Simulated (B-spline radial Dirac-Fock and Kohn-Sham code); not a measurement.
# Lr³⁺ 4f5/2: cross section and angular parameters

System: lawrencium as Lr³⁺, configuration [Rn] 5f14; threshold 716.7 eV (orbital energy of the model). Level of theory: Dirac-Hartree-Slater photoionisation with a Latter tail; cross sections with all multipoles, angular parameters from the dipole term and its interference with E2; a radial atomic solver.

For linearly polarised light dσ/dΩ = σ/(4π) [1 + β P₂(cos θ) + (δ + γ cos²θ) sin θ cos φ], with θ from the polarisation vector and φ the angle between the beam and the projection of the electron momentum on the plane normal to the polarisation.

```
hν (eV)  σ (kb)      β       γ       δ
    800     931  1.078   0.025  -0.001
 1253.6     795  0.537  -0.076   0.002
   1320     709  0.586  -0.079   0.007
   1450     571  0.673  -0.078   0.015
   1460     562  0.679  -0.078   0.016
   1790     336  0.837  -0.045   0.037
   2290     169  0.971   0.052   0.065
   2630     113  1.021   0.132   0.081
 2984.4    76.7  1.054   0.220   0.096
 5414.7    10.7  1.068   0.789   0.184
   6670       ?      ?       ?       ?
 9251.7    1.51  0.957   1.418   0.305
  12000   0.549  0.881   1.731   0.385
  12900   0.412  0.858   1.817   0.410
```

Q: Give the values at 6670 eV.

A: σ = 5.09 kb, β = 1.035, γ = 1.028, δ = 0.225.

Values without a named source are computed, but for edge energies of neutral atoms, which are taken from tables.
